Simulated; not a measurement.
Reactions of GeH8SSi2, SMILES `[SiH3][SiH2][S][GeH3]`.

Computed with an electronic-structure code on PBE0-D4/def2-TZVP structures; ΔE is electronic, products minus reactants. CCSD(T)/CBS adds triple-zeta CCSD(T) − MP2 to the extrapolated MP2 energy (def2 sets, frozen cores). def2 core potentials past Kr. For Cd, Ge outer-core shells are correlated without core-valence functions, which leaves a few kJ/mol of doubt a bond. Scalar relativity is left out up to krypton. One conformer a species, not always the lowest.

| reaction | CCSD/CBS(def2) (kJ/mol) | CCSD(T)/CBS(def2) (kJ/mol) |
| --- | --- | --- |
| `[SiH3][SiH2][S][GeH3]` + `OC1=CC1` → `[SiH3]OC1=CC1` + `[SiH3][S][GeH3]` | -83 | -80 |
| `[SiH3][SiH2][S][GeH3]` + `O[Si]1(O)CO1` → `O[Si]1(O[SiH3])CO1` + `[SiH3][S][GeH3]` | -104 | -100 |
| `[SiH3][SiH2][S][GeH3]` + `[OH][Cd][OH]` → `[OH][Cd][O][SiH3]` + `[SiH3][S][GeH3]` | -107 | -103 |
| `[SiH3][SiH2][S][GeH3]` + `O[SiH2]O` → `O[SiH2]O[SiH2][SiH3]` + `[SH][GeH3]` | -35 | -30 |
| `[SiH3][SiH2][S][GeH3]` + `CO[SiH](O)F` → `CO[SiH](F)[O][GeH3]` + `[SiH3][SiH2]S` | 10 | 13 |

Largest T1 diagnostic: 0.017, for `[OH][Cd][OH]`.

Wall times of runs on species here: PBE0-D4/def2-TZVP vibrational analysis (10 runs), 11 s to 3 min each. They ran on 2 to 4 threads of various AMD EPYC and Arm Neoverse processors (where recorded), plus one NVIDIA H100 GPU for one of the runs. Some shared hosts and GPUs; development build.
